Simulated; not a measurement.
The numbers below are computed, except where a source is named.
Isoelectronic series with 49 electrons, all held in the configuration [Kr] 4d10 4f3, which need not be the ground one along the series. Code: a radial shooting solver on a logarithmic mesh with Libxc functionals. Model: Dirac Kohn-Sham, PBE, spin-unpolarised, spherical densities, finite nucleus; open shells are shared between the two j in proportion to 2j + 1; Fermi nuclear charge, rms radius of each element as measured or else 0.836 A^(1/3) + 0.57 fm. Total energies (hartree) and mean radii <r> (bohr) (* marks an orbital that is empty in some or all of the ions):

ion,E (hartree),5p1/2*,5s1/2*,4f7/2,4f5/2
Pb33+,-20349.4905,0.6774,0.6677,0.3710,0.3677
Th41+,-25515.3507,0.5711,0.5664,0.3156,0.3120
Cf49+,-31479.1572,0.4904,0.4887,0.2752,0.2715
Sg57+,-38371.8474,0.4261,0.4265,0.2443,0.2404
Fl65+,-46390.8543,0.3728,0.3748,0.2198,0.2156

Time and hardware: 5 timed runs behind this took 0.12 to 0.13 s of wall time each (median 0.13 s), on one thread (processor not recorded).
